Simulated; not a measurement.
Born–Oppenheimer molecular dynamics of ClH$_{6}$MgNO$_{2}$ (11 atoms, charge 0, multiplicity 1). It starts at the highest image of a converged band, a first-order saddle point between two minima.

The calculation used an electronic-structure code, RKS BHLYP-D4/def2-SVP.

```
ensemble                      : NVE (velocity Verlet)
time step                     : 0.5 fs
steps asked                   : 200
starting velocities drawn for : 300 K
seed                          : 8791
```

Frames 5 fs apart, positions in Å.

Velocities at 5 fs (Å/ps):

```
Mg 3.03 -2.46 1.43
O 3.41 0.03 -4.44
Cl -1.08 2.23 0.23
H -25.57 -8.00 -38.95
N 0.82 -5.63 1.94
H 6.65 36.89 8.79
O -3.87 1.50 1.98
H -40.66 0.01 -1.75
H 9.57 -0.59 -6.49
H -5.74 7.14 8.78
H 16.69 -0.67 -0.76
```

```xyz
11
Properties=species:S:1:pos:R:3 time_fs=5 energy_less_start_eV=-0.064 T=355
Mg -0.564 -1.131 -0.763
O 0.276 -1.208 0.948
Cl -1.414 -2.846 -1.869
H 0.260 1.101 -0.044
N -0.354 0.843 -1.037
H 0.649 -0.070 1.199
O 0.933 1.064 1.076
H 0.354 -1.952 1.548
H 0.219 1.123 -1.833
H -1.188 1.429 -0.981
H 0.650 1.670 1.748
11
Properties=species:S:1:pos:R:3 time_fs=10 energy_less_start_eV=-0.030 T=328
Mg -0.548 -1.147 -0.753
O 0.289 -1.213 0.923
Cl -1.420 -2.835 -1.868
H 0.149 1.070 -0.258
N -0.354 0.823 -1.034
H 0.720 0.196 1.296
O 0.917 1.069 1.086
H 0.167 -1.931 1.536
H 0.192 1.129 -1.816
H -1.153 1.425 -0.997
H 0.712 1.670 1.810
11
Properties=species:S:1:pos:R:3 time_fs=15 energy_less_start_eV=-0.007 T=308
Mg -0.531 -1.172 -0.738
O 0.293 -1.229 0.900
Cl -1.427 -2.825 -1.870
H 0.261 1.123 -0.145
N -0.371 0.808 -1.067
H 0.741 0.100 1.481
O 0.917 1.113 1.105
H 0.026 -1.909 1.512
H 0.161 1.161 -1.880
H -1.195 1.431 -1.076
H 0.787 1.637 1.885
11
Properties=species:S:1:pos:R:3 time_fs=20 energy_less_start_eV=-0.379 T=623
Mg -0.514 -1.199 -0.724
O 0.294 -1.252 0.891
Cl -1.435 -2.815 -1.873
H 0.130 1.080 -0.273
N -0.377 0.820 -1.100
H 0.798 0.225 1.299
O 0.923 1.145 1.151
H -0.050 -1.910 1.494
H 0.109 1.120 -1.914
H -1.216 1.355 -1.123
H 0.868 1.694 1.927
11
Properties=species:S:1:pos:R:3 time_fs=25 energy_less_start_eV=-0.279 T=540
Mg -0.498 -1.228 -0.716
O 0.294 -1.280 0.897
Cl -1.445 -2.807 -1.878
H 0.112 1.178 -0.242
N -0.395 0.829 -1.153
H 0.817 0.141 1.198
O 0.935 1.197 1.195
H -0.036 -1.918 1.518
H 0.139 1.091 -1.994
H -1.320 1.290 -1.147
H 0.942 1.686 2.018
11
Properties=species:S:1:pos:R:3 time_fs=30 energy_less_start_eV=-0.563 T=779
Mg -0.484 -1.254 -0.714
O 0.296 -1.308 0.914
Cl -1.457 -2.801 -1.886
H 0.068 1.268 -0.374
N -0.412 0.839 -1.195
H 0.835 0.299 1.331
O 0.949 1.240 1.225
H 0.062 -1.923 1.606
H 0.102 1.107 -2.003
H -1.331 1.217 -1.247
H 0.987 1.536 2.122
11
Properties=species:S:1:pos:R:3 time_fs=35 energy_less_start_eV=-0.366 T=613
Mg -0.468 -1.275 -0.714
O 0.300 -1.334 0.943
Cl -1.471 -2.798 -1.898
H 0.030 1.392 -0.446
N -0.427 0.836 -1.233
H 0.815 0.264 1.396
O 0.964 1.288 1.258
H 0.220 -1.923 1.687
H 0.057 1.153 -2.088
H -1.377 1.205 -1.387
H 1.034 1.474 2.216
11
Properties=species:S:1:pos:R:3 time_fs=40 energy_less_start_eV=-0.476 T=704
Mg -0.450 -1.291 -0.709
O 0.304 -1.354 0.979
Cl -1.488 -2.796 -1.913
H -0.059 1.405 -0.501
N -0.443 0.841 -1.278
H 0.810 0.380 1.226
O 0.976 1.313 1.308
H 0.391 -1.935 1.722
H 0.022 1.120 -2.122
H -1.377 1.177 -1.447
H 1.085 1.579 2.199
11
Properties=species:S:1:pos:R:3 time_fs=45 energy_less_start_eV=-0.261 T=523
Mg -0.428 -1.303 -0.697
O 0.308 -1.364 1.009
Cl -1.505 -2.795 -1.931
H -0.105 1.407 -0.486
N -0.464 0.841 -1.326
H 0.809 0.349 1.176
O 0.987 1.347 1.343
H 0.560 -1.953 1.717
H 0.079 1.066 -2.160
H -1.429 1.140 -1.458
H 1.116 1.623 2.245
11
Properties=species:S:1:pos:R:3 time_fs=50 energy_less_start_eV=-0.370 T=614
Mg -0.404 -1.314 -0.677
O 0.311 -1.365 1.030
Cl -1.523 -2.793 -1.950
H -0.115 1.349 -0.572
N -0.484 0.833 -1.359
H 0.872 0.443 1.417
O 0.992 1.377 1.357
H 0.706 -1.958 1.654
H 0.103 1.042 -2.154
H -1.446 1.103 -1.524
H 1.109 1.519 2.306
11
Properties=species:S:1:pos:R:3 time_fs=55 energy_less_start_eV=-0.190 T=463
Mg -0.381 -1.325 -0.654
O 0.316 -1.357 1.044
Cl -1.540 -2.789 -1.968
H -0.089 1.368 -0.545
N -0.503 0.804 -1.386
H 0.895 0.387 1.521
O 0.998 1.401 1.379
H 0.821 -1.982 1.556
H 0.072 1.042 -2.183
H -1.432 1.109 -1.629
H 1.095 1.578 2.308
11
Properties=species:S:1:pos:R:3 time_fs=60 energy_less_start_eV=-0.217 T=483
Mg -0.364 -1.336 -0.632
O 0.327 -1.341 1.056
Cl -1.554 -2.782 -1.986
H -0.188 1.319 -0.639
N -0.508 0.770 -1.398
H 0.884 0.477 1.379
O 1.001 1.399 1.411
H 0.894 -2.008 1.435
H 0.055 1.016 -2.215
H -1.426 1.141 -1.667
H 1.079 1.822 2.275
```

Of the whole run (100 fs, mean temperature of the second half 471 K): The conserved energy stayed within 0.49 meV per atom of its start (net change 0.19 meV per atom), so the integration is sound. The kinetic energy rose, since the run started high on the potential surface and went downhill. It ends in pieces (ClH4MgNO + H2O), so much of that is their flight and rotation, not heat. A run of 0.1 ps of so small a system gives no equilibrium averages. The orbitals stay closed-shell, which can raise the energy where a bond breaks towards radicals; this wasn't checked here.

The run took 8.3 min on 2 threads of Intel(R) Xeon(R) Platinum 8488C (Sapphire Rapids), on a shared host, peak memory 0.27 GiB.
